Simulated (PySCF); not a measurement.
Predicted microwave data (B3LYP/def2-SVPD in PySCF (dipole) on a GFN2-xTB geometry, gas phase) for one isomer of C4H9NP2:

| Item | Value |
| --- | --- |
| Rotational constants | A = 2692, B = 1050, C = 810.9 MHz |
| Dipole components | \|μa\| = 1.77 D, \|μb\| = 2.97 D, \|μc\| = 1.62 D |
| Inertial defect | -46.06 u·Å² |
| κ | -0.75 |

Question: Which structure is it? (One computed conformer of each.)
A. `[N:1]#[C:2][CH2:3][PH:4][CH2:5][CH2:6][PH2:7]` with C2–C3–P4–C5 54°, C3–P4–C5–C6 -163°, P4–C5–C6–P7 -27°, C5–C6–P7–H -72° and -165°
B. `[CH3:1][P:2]([CH2:3][PH2:4])[CH2:5][C:6]#[N:7]` with C1–P2–C3–P4 74°, P2–C3–P4–H 70° and 163°, C1–P2–C5–C6 166°

Answer: B. It is CP(CP)CC#N, an asymmetric top, point group C1. The candidates at the same level (rigid rotor, commonest isotopes):

```tsv
SMILES	A (MHz)	B (MHz)	C (MHz)	μa (D)	μb (D)	μc (D)	Δ (u·Å²)	point group	rotor
N#CCPCCP	4174	895.5	796.1	2.13	1.33	1.83	-50.57	C1	near-prolate asymmetric top
CP(CP)CC#N	2692	1050	810.9	1.77	2.97	1.62	-46.06	C1	asymmetric top
```

`N#CCPCCP` has A 55 % too high. No structure here is proved a minimum.

Of two timed runs behind this (TDDFT B3LYP/def2-SVPD; inputs of 16 atoms), the shorter needed 40 s of wall time and the longer 1.8 min, on one thread of Arm Neoverse V1 (where recorded). Some hosts were shared with other jobs, which can slow a run.
